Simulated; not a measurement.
Program: an electronic-structure code.

input.yaml

```yaml
crystal:
  periodic: [false, false, false]
  atoms:
    - { symbol: B, position_ang: [0.0, 0.0, 0.0] }
    - { symbol: F, position_ang: [0.0, 0.0, 1.67] }
    - { symbol: Cl, position_ang: [1.6108, 0.0, -0.93] }
    - { symbol: O, position_ang: [-1.2211, 0.0, -0.705] }
    - { symbol: H, position_ang: [-1.7308, -0.8467, -0.4965] }
    - { symbol: Br, position_ang: [0.4991, 2.1638, 0.7379] }
    - { symbol: H, position_ang: [0.2395, 1.0384, 1.7044] }
basis:
  gaussian: { orbitals: def2-SVP }
hamiltonian:
  xc: { name: BHLYP }
neb:
  order_check: false
  images: 7
  f_tol: 0.03
  max_iterations: 8
  final_atoms:
    - { symbol: B, position_ang: [0.0, 0.0, 0.0] }
    - { symbol: F, position_ang: [0.0, 0.0, 1.67] }
    - { symbol: Cl, position_ang: [1.6108, 0.0, -0.93] }
    - { symbol: O, position_ang: [-1.2211, 0.0, -0.705] }
    - { symbol: H, position_ang: [-1.7308, -0.8467, -0.4965] }
    - { symbol: Br, position_ang: [0.4991, 2.1638, 0.7379] }
    - { symbol: H, position_ang: [0.2395, 1.0384, 1.7044] }
  initial_path:
    images:
      - { positions_ang: [[0.0, 0.0, 0.0], [0.0, 0.0, 1.67], [1.6108, 0.0, -0.93], [-1.2211, 0.0, -0.705], [-1.7308, -0.8467, -0.4965], [0.4991, 2.1638, 0.7379], [0.2395, 1.0384, 1.7044]] }
      - { positions_ang: [[0.0, 0.0, 0.0], [0.0, 0.0, 1.67], [1.6108, 0.0, -0.93], [-1.2211, 0.0, -0.705], [-1.7308, -0.8467, -0.4965], [0.4991, 2.1638, 0.7379], [0.2395, 1.0384, 1.7044]] }
      - { positions_ang: [[0.0, 0.0, 0.0], [0.0, 0.0, 1.67], [1.6108, 0.0, -0.93], [-1.2211, 0.0, -0.705], [-1.7308, -0.8467, -0.4965], [0.4991, 2.1638, 0.7379], [0.2395, 1.0384, 1.7044]] }
      - { positions_ang: [[0.0, 0.0, 0.0], [0.0, 0.0, 1.67], [1.6108, 0.0, -0.93], [-1.2211, 0.0, -0.705], [-1.7308, -0.8467, -0.4965], [0.4991, 2.1638, 0.7379], [0.2395, 1.0384, 1.7044]] }
      - { positions_ang: [[0.0, 0.0, 0.0], [0.0, 0.0, 1.67], [1.6108, 0.0, -0.93], [-1.2211, 0.0, -0.705], [-1.7308, -0.8467, -0.4965], [0.4991, 2.1638, 0.7379], [0.2395, 1.0384, 1.7044]] }
      - { positions_ang: [[0.0, 0.0, 0.0], [0.0, 0.0, 1.67], [1.6108, 0.0, -0.93], [-1.2211, 0.0, -0.705], [-1.7308, -0.8467, -0.4965], [0.4991, 2.1638, 0.7379], [0.2395, 1.0384, 1.7044]] }
      - { positions_ang: [[0.0, 0.0, 0.0], [0.0, 0.0, 1.67], [1.6108, 0.0, -0.93], [-1.2211, 0.0, -0.705], [-1.7308, -0.8467, -0.4965], [0.4991, 2.1638, 0.7379], [0.2395, 1.0384, 1.7044]] }
      - { positions_ang: [[0.0, 0.0, 0.0], [0.0, 0.0, 1.67], [1.6108, 0.0, -0.93], [-1.2211, 0.0, -0.705], [-1.7308, -0.8467, -0.4965], [0.4991, 2.1638, 0.7379], [0.2395, 1.0384, 1.7044]] }
      - { positions_ang: [[0.0, 0.0, 0.0], [0.0, 0.0, 1.67], [1.6108, 0.0, -0.93], [-1.2211, 0.0, -0.705], [-1.7308, -0.8467, -0.4965], [0.4991, 2.1638, 0.7379], [0.2395, 1.0384, 1.7044]] }
  spring: -5.0
```

Command:

```bash
$ dft run input.yaml --threads 2 --pin off --max-ram 3072MiB --backend cpu --events-out ev --progress --plain --runs-dir out
```

Task: Does this input run?

Result: The input was rejected before any iteration.

```
Error: 2 input errors — fix all and re-run
  1. invalid value for `neb.spring`: must be finite and > 0; got -5 eV/Å²
  2. invalid value for `neb.final_atoms`: is identical to crystal.atoms — the two endpoints must differ for a path to exist
```

A run of the BHLYP/def2-SVP path search behind this (7 atoms in its input) lasted 0.04 s of wall time on 2 threads of Intel Xeon Platinum 8259CL (Skylake/Cascade Lake). The host was shared, so the time is rough. The program was a development build.
